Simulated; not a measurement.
GaMe2(iPr) (C₅H₁₃Ga). The state is a singlet with charge 0. Geometry PBE0-D4/def2-SVP, basis def2-TZVP.

```
run  HOMO (eV)  LUMO (eV)
  A      -5.55      -1.39
  B      -5.76      -1.13
  C      -6.71      -0.56
  D      -9.47       2.32
  E      -5.83      -1.33
  F      -8.03       0.31
```

Another isomer (singlet) lies 0.06 eV lower at PBE0-D4/def2-TZVP; other spin states weren't run for this one.

Problem. The runs used B97M-V, CAM-B3LYP, HF, PBE, PBE0, r2SCAN. Estimate which is which.

Solution. A PBE (0 % exact exchange); B r2SCAN (0 % exact exchange); C PBE0 (25 % exact exchange); D HF (100 % exact exchange); E B97M-V (0 % exact exchange); F CAM-B3LYP (range-separated). Exact exchange lowers occupied and raises empty levels; among semilocal functionals meta-GGAs tend to open the gap a little, and such runs are hard to tell apart. The gap grows from 4.16 eV (PBE) to 11.79 eV (HF).

Timing: 6 timed runs behind this (inputs of 19 atoms) needed 3.6 to 16 s of wall time each (median 6.5 s), on 4 threads of Arm Neoverse V2. The hosts were shared, so the times are rough. The program was a development build.
